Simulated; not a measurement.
Question: Coherent X-ray form factor from a spherical all-electron density. All-electron calculation, Dirac Kohn-Sham, PBE, spin-unpolarised, spherical densities, finite nucleus; Fermi nuclear charge, rms radius of each element as measured or else 0.836 A^(1/3) + 0.57 fm. Program: a radial shooting solver on a logarithmic mesh with Libxc functionals.

sin(theta)/lambda (1/angstrom),f0 (electrons)
0.05,82.657
0.1,79.290
0.15,75.103
0.2,70.865
0.25,66.846
0.3,63.083
0.4,56.268
0.5,50.363
0.6,45.335
0.8,37.412
1,31.327
1.25,25.321
1.5,20.859
2,15.727

The species is in the configuration that NIST lists as its ground one. Which atom or ion scatters so?

Answer: Neutral polonium, [Hg] 6p4. Extrapolating in s^2 from the first two rows gives f0(0) = 83.8, near the electron count 84; among species with that count, the fall with angle is slower the higher Z, and the table is that of Z = 84; from so few rows the species is fixed only to a neighbour or two.

Cost: the run behind this took 0.15 s (wall time) on one thread (processor not recorded).
